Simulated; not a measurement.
Species: Rg. Configuration: [Rn] 5f14 6d10 7s1 (a chosen configuration; the ground configuration is not known). Method: scalar-relativistic Kohn-Sham, PBE, spin-polarised, spherical densities, finite nucleus; open shells are filled with parallel spins first (spin-orbit coupling, left out, can overturn this in heavy ions); Fermi nuclear charge, rms radius 6.05 fm (estimated from 0.836 A^(1/3) + 0.57 fm); computed with a radial shooting solver on a logarithmic mesh with Libxc functionals.

Normalised radial functions P(r) = r R(r), r in bohr:

```
   r/bohr * 6d up, o 6d down (the largest magnitude, 0.808, reaches the edge; | marks zero, & curves that meet)
0.0007229                             &
  0.00115                             &
 0.001843                             &
 0.002932                             &
   0.0047                             &
 0.007475                             &
  0.01198                             &
  0.01921                             |&
  0.03056                             |  &
  0.04899                             |     &
  0.07791                             |     &
   0.1249                            &|
   0.1986                    &        |
   0.3185                             | &
   0.5106                             |            &
    0.812                      &      |
    1.302  &                          |
     2.07       &                     |
    3.319                    &        |
    5.279                           & |
    8.464                             &
```

6d up: eigenvalue -6.537 eV, 3 radial nodes at r = 0.120, 0.306, 0.723 bohr, <r> = 1.87 bohr, 90 % of the charge inside 2.90 bohr. 6d down: eigenvalue -6.152 eV, 3 radial nodes at r = 0.120, 0.306, 0.723 bohr, <r> = 1.85 bohr, 90 % of the charge inside 2.87 bohr.

Time and hardware: the calculation behind this took 0.35 s (wall time) on one thread (processor not recorded).
